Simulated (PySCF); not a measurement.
InMe2(k2-BH4), C2H10BIn.
Geometry (PBE0-D3(BJ)/def2-SVP, Å), atoms numbered from 1 in this order:
```xyz
14
C2H10BIn angstrom
In     0.2519   -0.2038    0.1675
C     -0.3429   -0.6686    2.1761
H     -0.3380   -1.7561    2.3382
H     -1.3543   -0.2785    2.3525
H      0.3525   -0.2079    2.8928
C      1.9200   -0.5535   -1.1372
H      1.7086   -0.1104   -2.1198
H      2.0959   -1.6326   -1.2546
H      2.8299   -0.0969   -0.7214
B     -1.4594    1.1175   -0.9506
H     -2.4790    1.4158   -0.3650
H     -1.3001    1.4790   -2.0974
H     -1.4141   -0.1672   -0.9660
H     -0.4905    1.6193   -0.2721
```

The closed-shell ground state was solved at several levels (PySCF, density fitting, gas phase). Atoms past krypton carry effective core potentials; spin–orbit coupling is left out.

```json
{"level": "PBE0/pcSseg-1 (def2-TZVP on In)", "basis functions": "151", "total energy (Eh)": "-297.0335", "HOMO (eV)": "-7.87", "LUMO (eV)": "-0.95", "gap (eV)": "6.92", "dipole (D)": "3.61"}
{"level": "KT2/pcSseg-1 (def2-TZVP on In)", "basis functions": "151", "total energy (Eh)": "-300.2151", "HOMO (eV)": "-6.76", "LUMO (eV)": "-1.80", "gap (eV)": "4.96", "dipole (D)": "3.49"}
```

(1) Estimate the row for PBE0/def2-SVPD, a basis of 172 functions; the other rows only guide the guess.

(2) Over all these levels, which gives the widest orbital gap and which the narrowest?

(3) How far do the dipole and the HOMO energy spread over the levels?

## Answers

(1) Total energy -296.9659 Eh, HOMO -7.91 eV, LUMO -0.97 eV, gap 6.94 eV, dipole 3.55 D.

(2) PBE0/def2-SVPD (global hybrid, 25 % exact exchange) has the widest, 6.94 eV, and KT2/pcSseg-1 (def2-TZVP on In) (GGA) the narrowest, 4.96 eV. Functional and basis both differ between the two, so the spread mixes both effects.

(3) The dipole runs from 3.49 to 3.61 D (mean 3.55 D) and the HOMO from -7.91 to -6.76 eV.

Wall times with 14 atoms in the input: PBE0/pcSseg-1 In:def2-TZVP NMR shielding, 49 s; KT2/pcSseg-1 In:def2-TZVP NMR shielding, 52 s; TDDFT PBE0/def2-SVPD, 2.8 min. They ran on one thread of AMD EPYC. The times give a sense of scale, and aren't a controlled comparison. The hosts were shared, so the times are rough.
